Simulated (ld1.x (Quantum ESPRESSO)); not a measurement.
**astatine (At): excitation energies, all-electron against TM**

astatine (At), norm-conserving Troullier–Martins (Kleinman–Bylander form), made with ld1.x (Quantum ESPRESSO) 7.5 (revPBE, scalar-relativistic). Core [Xe] 4f14 5d10, reference 6s1 6p6. Waves: 6s (bound): rc 1.85 bohr; 6d channel at 0.4 Ry: rc 1.95 bohr; 6p (bound): rc 1.90 bohr. Local part: the p channel. Core correction: none.

Energies are relative to the spin-unpolarised reference configuration 6s1 6p6; without spin polarisation the order of configurations can differ from experiment.

| valence configuration | charge | ΔE all-electron (eV) | error AE − PS (meV) |
| --- | --- | --- | --- |
| 6s2 6p5 | 0 | -12.844 | +14 |
| 6s2 6p4 | +1 | -2.412 | -1.8 |
| 6s2 6p3 | +2 | 16.229 | -42 |
| 6s1 6p5 | +1 | 11.113 | -9.3 |
| 6s2 6p1 | +4 | 80.772 | -239 |

Question: What are ΔE and the potential's error for 6s2 6p2?

Answer: ΔE = 43.774 eV all-electron; the error (AE − PS) is -123 meV.

Question: What are ΔE and the potential's error for 6s2 6p4.5?

Answer: ΔE = -8.603 eV all-electron; the error (AE − PS) is +8.3 meV.

Levels in the configuration 6s2 6p2:

```
level  all-electron (eV)  pseudo (eV)
   6s            -47.203      -47.304
   6p            -32.206      -32.291
```

Note: ghost state, extra bound levels that the all-electron valence spectrum of the same l lacks: d at -66.6 eV. A true bound ghost makes a file unfit for plane-wave use.

The run behind this took 1.5 s (wall time) on one thread (processor not recorded).
